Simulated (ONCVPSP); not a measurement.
**Logarithmic derivatives: Pa, ONCV**

Pa, optimised norm-conserving Vanderbilt (ONCV), made with ONCVPSP 4.0.1 (LDA (Perdew-Wang 92), scalar-relativistic). Core [Xe] 4f14, reference 5d10 5f2 6s2 6p6 6d1 7s1.5 7p0.5. Waves: 6s+7s: rc 2.30 bohr, ncon 5, nbas 9, qcut 4.1 1/bohr, 2 projectors; 6p+7p: rc 2.60 bohr, ncon 4, nbas 8, qcut 6.1 1/bohr, 2 projectors; 5d+6d: rc 1.60 bohr, ncon 3, nbas 7, qcut 9.7 1/bohr, 2 projectors; 5f: rc 1.18 bohr, ncon 3, nbas 6, qcut 6.9 1/bohr, 3 projectors, debl 1.3 Ha. Local part: polynomial inside 1.10 bohr (lpopt 5, dvloc0 4 Ha). Core correction: Teter function, fcfact 4, rcfact 1.65.

The phase is arctan(r·R′/R) of the radial function R(r), unwrapped; energies in Ha, scanned from -5 to 5 Ha. A pole is an energy at which the radial function vanishes at the test radius. The pseudo phase is shifted by a multiple of π to meet the all-electron one at the reference energy, and phase errors are pseudo minus all-electron; the curves can meet again beyond the range given. Levels narrower than the energy grid can be missing from the lists of poles. Where the grid stepped over a known ghost or core level, its pole and its step of π were put in at the level’s energy.

**Question.** For each channel, where are the poles, and over which energies does the pseudopotential scatter like the atom?

**Answer.**

```json
{"channel": "s", "radius (bohr)": "2.33", "reference energy (Ha)": "-0.17", "poles, all-electron": "-1.42, 3.84", "poles, pseudo": "-1.42, 3.68", "unbroken range about the reference energy with phases within 0.05 rad": "below 4.8", "phase error 1 Ha above the reference energy (rad)": "-0.003"}
{"channel": "p", "radius (bohr)": "2.64", "reference energy (Ha)": "-0.06", "poles, all-electron": "-0.53, 3.48", "poles, pseudo": "-1.39, -0.53, 3.44", "unbroken range about the reference energy with phases within 0.05 rad": "above -1.4", "phase error 1 Ha above the reference energy (rad)": "+0.000"}
{"channel": "d", "radius (bohr)": "1.63", "reference energy (Ha)": "-0.11", "poles, all-electron": "-3.16", "poles, pseudo": "-3.16", "unbroken range about the reference energy with phases within 0.05 rad": "the whole range", "phase error 1 Ha above the reference energy (rad)": "+0.010"}
{"channel": "f", "radius (bohr)": "1.20", "reference energy (Ha)": "-0.12", "poles, all-electron": "3.92", "poles, pseudo": "3.92", "unbroken range about the reference energy with phases within 0.05 rad": "the whole range", "phase error 1 Ha above the reference energy (rad)": "-0.000"}
```

Note: ghosts flagged at negative energy: s at -170.6 eV, p at -37.7 eV, d at -256.7 eV, f at -375.2 eV; no localised positive-energy state flagged. A true bound ghost makes a file unfit for plane-wave use.

Phases in the f channel:

| E (Ha) | all-electron | pseudo |
| --- | --- | --- |
| -4.96 | 1.148 | 1.148 |
| -4.48 | 1.107 | 1.107 |
| -4.00 | 1.055 | 1.056 |
| -3.52 | 0.987 | 0.987 |
| -3.04 | 0.893 | 0.893 |
| -2.56 | 0.759 | 0.759 |
| -2.08 | 0.558 | 0.558 |
| -1.60 | 0.259 | 0.259 |
| -1.12 | -0.139 | -0.140 |
| -0.64 | -0.543 | -0.544 |
| -0.16 | -0.854 | -0.854 |
| 0.32 | -1.064 | -1.064 |
| 0.80 | -1.205 | -1.205 |
| 1.28 | -1.305 | -1.305 |
| 1.76 | -1.378 | -1.378 |
| 2.24 | -1.435 | -1.435 |
| 2.72 | -1.482 | -1.482 |
| 3.20 | -1.521 | -1.521 |
| 3.68 | -1.555 | -1.555 |
| 4.16 | -1.586 | -1.586 |
| 4.64 | -1.615 | -1.615 |

Cost: the ONCVPSP run behind this took 7.5 s (wall time) on one thread (processor not recorded).
